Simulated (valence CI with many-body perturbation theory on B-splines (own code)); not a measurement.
# Es¹⁶⁺: one-electron terms

Method: relativistic CI+MBPT: five valence electrons over a frozen Dirac-Fock core [Xe] 4f14 5d10, radial functions for each j: 7 s, 7 p, 7 d, 7 f, 4 g, 2 h, with the one-electron correlation potential Σ1 (screened to all orders), the two-electron term Σ2, the three-electron term Σ3, Breit, model QED; selected single and double excitations, second order for the rest, scaled by the run's own slope (own B-spline code, finite nucleus).

No measured spectrum was set against this ion. As an estimate, terms of the open shell hold to a few per cent of their energy, and close levels can change places; configurations with another count of f electrons can be misplaced by thousands of cm⁻¹. Among the levels kept, up to 1500 cm⁻¹ of a level comes from second order outside the variational space, and about a tenth of that is noise between levels of different J, which matters for small intervals. The lowest computed level is not the ground level that NIST lists (°, for many ions itself from theory).

These are the spectroscopic orbitals of the CI (the correlating ones are not listed), shaped by the core and the other valence electrons. h is the expectation value of the core's Dirac-Fock operator, without the valence repulsion; Σ1 is computed up to l = 3 at one energy for each symmetry, that of its lowest orbital but kept below the first core excitation, so for empty shells it is not the orbital's own correlation shift; Breit and QED include the response of the core.

```
Orbital  h (hartree)  Σ1 (cm⁻¹)  Breit (cm⁻¹)  QED (cm⁻¹)  ⟨r⟩ (bohr)
  6s1/2      -15.449     -23027          2491        2369       1.100
  7s1/2      -9.4346      -6826          1104        1017       1.828
  8s1/2      -6.4015      -3142           579         539       2.729
  6p1/2      -14.246     -22740          3973         290       1.146
  7p1/2      -8.8107      -6462          1606         115       1.934
  8p1/2      -6.0515      -3133           883        64.5       2.856
  6p3/2      -13.067     -19432          1618         355       1.259
  7p3/2       -8.242      -5905           688         149       2.075
  8p3/2      -5.7287      -2946           470        86.4       3.023
  6d3/2      -11.208     -13223           937        -107       1.420
  7d3/2      -7.3003      -5141           489       -53.8       2.270
  8d3/2      -5.1671      -2699           290       -31.4       3.290
  6d5/2      -11.002     -12144           508       -37.1       1.451
  7d5/2       -7.195      -4845           271       -18.3       2.306
  8d5/2      -5.1049      -2569           169       -10.6       3.333
  5f5/2      -14.761     -21214          -141        -358      0.8577
  6f5/2      -8.8182      -7242          53.1        -109       1.703
  5f7/2      -14.648     -20171          -752        -271      0.8685
  6f7/2      -8.7665      -7130          -153       -80.1       1.716
  5g7/2      -9.6512                     -431       -65.4       1.234
  5g9/2       -9.652                     -519       -58.3       1.235
```

Among the shells of the start configuration 5f3 6s2, Σ1 is largest in size for 6s1/2, where it is 0.68 % of h.

Lowest root of each symmetry, sizes in configuration state functions:

```
   J  Parity  Roots  Reference  Variational  Second order  Change by selected CI (cm⁻¹)  Change by second order (cm⁻¹)
 1/2    even      9         79        31999       1575518                        -11485                           -207
 3/2    even     18        145        31999       2672154                         -9975                           -355
 5/2    even     20        183        31959       3826955                        -10792                           -619
 7/2    even     21        190        31999       4915177                        -10041                           -739
 9/2    even     22        174        31974       4865056                         -8751                           -538
11/2    even     17        134        31999       4863112                         -9357                           -630
13/2    even     13         92        31980       3572894                         -9503                           -478
15/2    even      9         55        31962       2807106                        -10067                           -418
17/2    even      4         29        31974       2079387                        -12120                           -359
19/2    even      1         10        31982       1222970                        -11565                           -116
 1/2     odd     10         49        31987       1591850                        -18331                           -237
 3/2     odd     19         92        31981       2804668                        -16151                           -673
 5/2     odd     24        114        31986       4239628                        -14739                           -925
 7/2     odd     24        122        31990       4627433                        -15592                          -1176
 9/2     odd     21        115        31978       4505126                        -14683                          -1006
11/2     odd     15         96        31985       3900792                        -15433                           -871
13/2     odd      8         69        31991       4690023                        -16531                           -630
15/2     odd      5         48        31998       3431331                        -17461                           -352
17/2     odd      1         28        25513       1759031                        -18874                            -78
```

Time and hardware: the run behind this took 23 min (wall time) on one thread of Intel Xeon at 2.3 GHz. The host was shared, so the time is rough.
